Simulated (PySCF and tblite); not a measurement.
5 regioisomers of C8H5FOS:

```csv
isomer,SMILES
A,[OH:1][c:2]1[cH:3][c:4]2[cH:5][c:6]([F:7])[cH:8][cH:9][c:10]2[s:11]1
B,[OH:1][c:2]1[s:3][c:4]2[cH:5][cH:6][cH:7][cH:8][c:9]2[c:10]1[F:11]
C,[OH:1][c:2]1[cH:3][c:4]2[s:5][cH:6][cH:7][c:8]2[cH:9][c:10]1[F:11]
D,[OH:1][c:2]1[c:3]([F:4])[cH:5][cH:6][c:7]2[s:8][cH:9][cH:10][c:11]12
E,[OH:1][c:2]1[cH:3][cH:4][c:5]2[s:6][c:7]([F:8])[cH:9][c:10]2[cH:11]1
```

Computed spectrum of one of them (conformer average at 298.15 K; GFN1-xTB geometries, energies B97-D/pcSseg-1 (IEF-PCM, acetone) (D3(BJ) added where defined), GIAO shieldings B97-D/pcSseg-1 (IEF-PCM, acetone); references on GFN2-xTB geometries), in ppm: ¹H (against TMS): 7.88 (1H), 7.82 (1H), 7.69 (1H), 7.53 (1H). ¹³C (against TMS): 149.2 (1C), 139.3 (1C), 129.1 (1C), 127.2 (1C), 126.0 (1C), 123.9 (1C), 123.6 (1C), 118.0 (1C). Of the H, only those on carbon are given.

(1) Which isomer is it?

Other tautomers (keto or thione forms) aren't considered and may dominate. H on N, O and S are left out: they exchange, and hydrogen bonds move them by several ppm. Shifts are unscaled: against experiment ¹³C can be off by 15 ppm or more and ¹H by 0.8 ppm. The search found a single conformer for at least one isomer; other rotamers may be missing.

Answers

(1) B. Signals are matched in order of shift, without assignment. After a common offset of computed carbon shifts, the largest errors are A 26.1 ppm (at 139.3), B 1.7 ppm (at 139.3), C 14.2 ppm (at 123.6), D 10.4 ppm (at 123.6), E 24.8 ppm (at 149.2). Assigned: ¹H (against TMS): 7.88 (H5, 1H), 7.82 (H8, 1H), 7.69 (H7, 1H), 7.53 (H6, 1H). ¹³C (against TMS): 149.2 (C2), 139.3 (C10), 129.1 (C9), 127.2 (C4), 126.0 (C7), 123.9 (C5), 123.6 (C6), 118.0 (C8). For comparison, at another level (GFN2-xTB geometries, energies PBE0/def2-SVP (IEF-PCM, dimethylsulfoxide) (D3(BJ) added where defined), GIAO shieldings KT2/pcSseg-1 (IEF-PCM, dimethylsulfoxide)) the isomers give: A: ¹H (against TMS): 7.70 (H9, 1H), 7.38 (H5, 1H), 7.02 (H8, 1H), 6.56 (H3, 1H). ¹³C (against TMS): 165.2 (C2), 162.8 (C6), 135.1 (C4), 125.5 (C10), 119.4 (C9), 106.1 (C8), 103.4 (C5), 97.9 (C3). B: ¹H (against TMS): 7.75 (H5, 1H), 7.69 (H8, 1H), 7.53 (H7, 1H), 7.37 (H6, 1H). ¹³C (against TMS): 145.8 (C2), 136.4 (C10), 124.1 (C9), 121.3 (C4), 120.8 (C7), 119.1 (C5), 118.6 (C6), 113.2 (C8). C: ¹H (against TMS): 7.87 (H9, 1H), 7.70 (H3, 1H), 7.38 (H7, 1H), 7.22 (H6, 1H). ¹³C (against TMS): 152.0 (C10), 141.9 (C2), 133.1 (C4), 127.7 (C8), 123.7 (C6), 119.9 (C7), 106.1 (C9), 105.4 (C3). D: ¹H (against TMS): 7.67 (H10, 1H), 7.52 (H6, 1H), 7.40 (H9, 1H), 7.40 (H5, 1H). ¹³C (against TMS): 150.1 (C3), 139.0 (C2), 133.8 (C7), 125.2 (C9), 124.2 (C11), 115.9 (C10), 109.5 (C6), 109.0 (C5). E: ¹H (against TMS): 7.68 (H4, 1H), 7.29 (H11, 1H), 6.97 (H3, 1H), 6.84 (H9, 1H). ¹³C (against TMS): 170.7 (C7), 153.7 (C2), 131.7 (C10), 121.1 (C5), 119.4 (C4), 108.4 (C3), 103.8 (C11), 101.5 (C9). H not on carbon is left out.

Timing: the run behind this (16 atoms in its input) took 15 min on one thread of Arm Neoverse N1, with a peak memory of 1.2 GiB. The host was shared with other jobs, which can slow a run.
